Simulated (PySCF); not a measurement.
**A computed series M(Cp)(OCH3)2**

Computed with PySCF 2.14.0, PBE0, def2-SVP on the ligands, density fitting, scalar-relativistic core potentials, no spin-orbit coupling, vacuum. Each member is relaxed from one template within its symmetry. Distances are means of the shortest metal–ligand contacts, charges and spins Mulliken's; removal energies are rigid, with the ligand's formal charge and no counterpoise, so too large; for an anion taken off a cation in vacuum most of it is the attraction of opposite charges, and multiply charged cations can part far more cheaply with an electron moved from ligand to metal. lcecp potentials hold a fixed number of 4f electrons in the core, out of states, spins and gaps. Ligands: Cp cyclopentadienyl.

```json
{"metal": "Pr", "basis on the metal": "lcecp-1-SVP with ECP48", "point group": "Cs", "M–Cp (Å)": "2.806", "M–OCH3 (Å)": "2.139", "charge on M (e)": "1.19", "dipole (D)": "0.58", "removal of one Cp (eV)": "7.94", "strongest infrared band, degenerate modes summed (cm⁻¹)": "–", "unstable modes (below −25 cm⁻¹)": "not given"}
{"metal": "Nd", "basis on the metal": "lcecp-1-SVP with ECP49", "point group": "Cs", "M–Cp (Å)": "2.768", "M–OCH3 (Å)": "2.109", "charge on M (e)": "1.15", "dipole (D)": "0.52", "removal of one Cp (eV)": "8.03", "strongest infrared band, degenerate modes summed (cm⁻¹)": "–", "unstable modes (below −25 cm⁻¹)": "not given"}
{"metal": "Sm", "basis on the metal": "lcecp-1-SVP with ECP51", "point group": "Cs", "M–Cp (Å)": "2.750", "M–OCH3 (Å)": "2.096", "charge on M (e)": "1.15", "dipole (D)": "0.43", "removal of one Cp (eV)": "8.13", "strongest infrared band, degenerate modes summed (cm⁻¹)": "–", "unstable modes (below −25 cm⁻¹)": "not given"}
{"metal": "Yb", "basis on the metal": "lcecp-1-SVP with ECP59", "point group": "Cs", "M–Cp (Å)": "2.628", "M–OCH3 (Å)": "2.001", "charge on M (e)": "1.08", "dipole (D)": "0.15", "removal of one Cp (eV)": "8.62", "strongest infrared band, degenerate modes summed (cm⁻¹)": "–", "unstable modes (below −25 cm⁻¹)": "not given"}
```

What does the calculation give for Tb, lcecp-1-SVP with ECP54?

point group: Cs, M–Cp (Å): 2.701, M–OCH3 (Å): 2.058, charge on M (e): 1.12, dipole (D): 0.30, removal of one Cp (eV): 8.32, strongest infrared band, degenerate modes summed (cm⁻¹): 1226, unstable modes (below −25 cm⁻¹): 0 (lowest -24 cm⁻¹, within noise).
```xyz
21

Tb    0.0000   -0.0231   -0.3935
C     0.0000    1.2015    2.0137
C    -1.1487    0.3689    2.0348
C    -0.7112   -0.9747    2.0384
C     0.7112   -0.9747    2.0384
C     1.1487    0.3689    2.0348
H     0.0000    2.2929    2.0442
H    -2.1860    0.7052    2.0471
H    -1.3543   -1.8556    2.0765
H     1.3543   -1.8556    2.0765
H     2.1860    0.7052    2.0471
O     1.7268   -0.0106   -1.5134
C     2.9024    0.0045   -2.2339
H     2.9741    0.8956   -2.8880
H     3.7936    0.0130   -1.5758
H     2.9943   -0.8820   -2.8919
O    -1.7268   -0.0106   -1.5134
C    -2.9024    0.0045   -2.2339
H    -2.9943   -0.8820   -2.8919
H    -3.7936    0.0130   -1.5758
H    -2.9741    0.8956   -2.8880
```

From Pr to Yb the M–Cp distance shrinks by 0.18 Å, the lanthanide contraction, and the energy to remove one Cp rises by 0.68 eV.

Members with unstable modes aren't minima as they stand: saddle points kept by symmetry or, where the modes are soft, flat surfaces and noise. One start shape was tried for each, so a minimum needn't be the lowest isomer.

Time and hardware: 16 timed runs behind this (inputs of 21 atoms) needed 1.1 s to 9.6 min of wall time each (median 19 s), on 4 threads of various AMD EPYC, Arm Neoverse and Intel Xeon processors. The hosts were shared with other jobs, which can slow a run.
